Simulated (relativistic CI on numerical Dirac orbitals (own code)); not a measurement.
## One change at a time: Sg⁴⁴⁺

Base calculation: Dirac-Coulomb-Breit CI, orbitals from a KLI potential per configuration, model QED, unscaled Slater integrals.

CI space (outside the closed core [Kr]): 4d10.4f14.5s2, 4d10.4f14.5s.5p, 4d10.4f14.5s.5d, 4d10.4f14.5s.5f, 4d10.4f14.5s.5g, 4d10.4f14.5p.5d, 4d10.4f13.5s2.5p, 4d10.4f14.5s.6s, 4d10.4f13.5s2.5d, 4d10.4f14.5p.5g, 4d10.4f14.5d.5f, 4d10.4f14.5s.6p, 4d10.4f13.5s2.5f, 4d10.4f14.5s.6d, 4d9.4f14.5s2.5p, 4d10.4f13.5s2.6s, 4d10.4f14.5s.6f, 4d10.4f14.5p2, 4d10.4f13.5p3, 4d10.4f14.5d2, 4d10.4f13.5p.5d2, 4d10.4f14.5f2, 4d10.4f13.5p.5f2, 4d10.4f14.5p.5f, 4d10.4f13.5p2.5f, 4d10.4f14.5g2, 4d10.4f13.5p.5g2, 4d10.4f14.5d.5g, 4d10.4f13.5p.5d.5g. Double excitations out of closed p, d and f shells are left out; levels of such configurations are missing from the list, as are those of other unlisted configurations, and high levels can miss mixing partners. These lack a partner that the ground configuration has and come out too high: 4d10.4f13.5s2.5d, 4d9.4f14.5s2.5p, 4d10.4f13.5s2.6s, 4d10.4f13.5s2.5f.

Variants: (1) one mean potential for all configurations. Shifts of the energy above 4d10.4f14.5s2 1S_0, in eV, for the lowest level and the first level of each name with at least 55 % of one term (blank where a level changes its place among those of its configuration and J or its character, or is not in the variant):

```csv
Level,Base,Δ(1)
4d10.4f14.5s2 1S_0,0.000,0.000
4d10.4f14.5s.5p 3P°_0,88.890,-0.031
4d10.4f14.5s.5p 3P°_1,95.933,-0.031
4d10.4f14.5p2 3P_0,199.859,-0.057
4d10.4f14.5s.5p 3P°_2,279.975,-0.027
4d10.4f14.5s.5p 1P°_1,293.056,-0.025
4d10.4f14.5p2 3P_1,384.128,-0.025
4d10.4f14.5p2 1D_2,385.645,-0.030
4d10.4f13.5s2.5p 3D_3,410.365,+0.712
4d10.4f14.5s.5d 3D_1,435.407,-0.093
4d10.4f13.5s2.5p 3G_3,437.463,+0.895
4d10.4f14.5s.5d 3D_3,469.064,-0.087
4d10.4f14.5s.5d 1D_2,475.160,
4d10.4f14.5p.5d 3F°_2,530.439,-0.199
4d10.4f14.5p2 3P_2,576.223,+0.005
4d10.4f14.5p2 1S_0,583.167,+0.001
4d10.4f13.5s2.5p 3G_5,601.350,+1.164
4d10.4f13.5s2.5p 3F_4,605.417,+1.157
4d10.4f13.5s2.5p 3D_1,626.971,+1.349
4d10.4f14.5s.5f 3F°_2,655.546,-0.245
4d10.4f14.5s.5f 3F°_3,655.722,-0.243
4d10.4f14.5s.5f 3F°_4,664.064,-0.242
```

At this charge energies of transitions that change n are usually good to better than 1 %, and those within a shell (Δn = 0) to a few per cent.

Ionisation energy from the two ground configurations alone: base 1996.2 eV.

LS names give the leading component of a level, which can be under half, so a name can repeat, a term be missing and a line seem to break the LS rules.

Of two timed runs behind this, the shorter needed 6.9 s of wall time and the longer 8.2 s, on one thread of Arm Neoverse V1. The hosts were shared with other jobs.
